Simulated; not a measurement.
`CC(Br)[TeH]` + H–F → `CC(F)[TeH]` + HBr at 700 K and 1 bar (substitution at a C–Br bond).

Isolated molecules relaxed with PBE0-D4/def2-TZVP; ΔE leaves out vibrations. CCSD(T)/CBS is the MP2 limit (def2-TZVPP, def2-QZVPP) plus CCSD(T) − MP2 in def2-TZVPP, frozen cores. This one scheme is used for every species. def2 core potentials past Kr. For Br, Te outer-core shells are correlated without core-valence functions, which leaves a few kJ/mol of doubt a bond. Scalar relativity is left out up to krypton.

```json
{"species": "`CC(Br)[TeH]`", "CCSD(T)/CBS energy (Eh)": "-2920.15173", "H − E (kJ/mol)": "229.9", "S (J/(mol·K))": "446.9"}
{"species": "H–F", "CCSD(T)/CBS energy (Eh)": "-100.39570", "H − E (kJ/mol)": "45.2", "S (J/(mol·K))": "198.5"}
{"species": "`CC(F)[TeH]`", "CCSD(T)/CBS energy (Eh)": "-446.61300", "H − E (kJ/mol)": "232.2", "S (J/(mol·K))": "429.3"}
{"species": "HBr", "CCSD(T)/CBS energy (Eh)": "-2573.91920", "H − E (kJ/mol)": "36.5", "S (J/(mol·K))": "223.7"}
```

H − E and S are ideal-gas, rigid-rotor, harmonic terms from PBE0-D4/def2-TZVP, for one conformer and one mirror image of each species. 1 Eh = 2625.50 kJ/mol, R = 8.31446 J/(mol·K).

Task: By hand: ΔE, ΔH, ΔS and ΔG.

Result: ΔE = (-446.61300) + (-2573.91920) − (-2920.15173) − (-100.39570) = 0.01523 Eh = 40.0 kJ/mol. Δ(H − E) = 232.2 + 36.5 − 229.9 − 45.2 = -6.4, so ΔH = 33.6 kJ/mol. ΔS = 429.3 + 223.7 − 446.9 − 198.5 = 7.6 J/(mol·K). ΔG = 33.6 − 700 × (7.6)/1000 = 28.3 kJ/mol.

Task: By hand: the equilibrium constant, and the temperature at which ΔG would vanish if ΔH and ΔS stayed fixed.

Result: log₁₀ K = −ΔG/(RT ln 10) = -2.1. ΔG = 0 at ΔH/ΔS = 4421 K, far beyond where these terms or the molecules hold.

The number of gas molecules stays the same, so ΔS is small and ΔH decides. A doubt of 5 kJ/mol in ΔE shifts log₁₀ K by 0.4 here. Other conformers and mirror images would add mixing entropy, several J/(mol·K) or more a flexible species. These are equilibria of isolated gas molecules and say nothing of rates. Largest T1 diagnostic: 0.011 (customary marks: 0.02 for closed shells, 0.045 for open ones).

Wall times of runs on species here (2 to 9 atoms): PBE0-D4/def2-TZVPP single point (4 runs), 0.15 to 3.8 s each on 2 to 4 threads; CCSD(T)/def2-QZVPP single point (2 runs), 0.75 to 6.5 s each on 2 threads; PBE0-D4/def2-TZVP relaxation (4 runs), 0.76 to 34 s each on 2 to 4 threads; MP2/def2-QZVPP single point (2 runs), 18 to 24 s each on 4 threads; CCSD(T)/def2-TZVPP single point (4 runs), 0.25 s to 4.4 min each on 2 to 4 threads; PBE0-D4/def2-TZVP vibrational analysis (4 runs), 1.2 s to 2.7 min each on 2 to 4 threads. They ran on various AMD EPYC and Arm Neoverse processors (where recorded). Some hosts were shared, so the times are rough. The program was a development build.
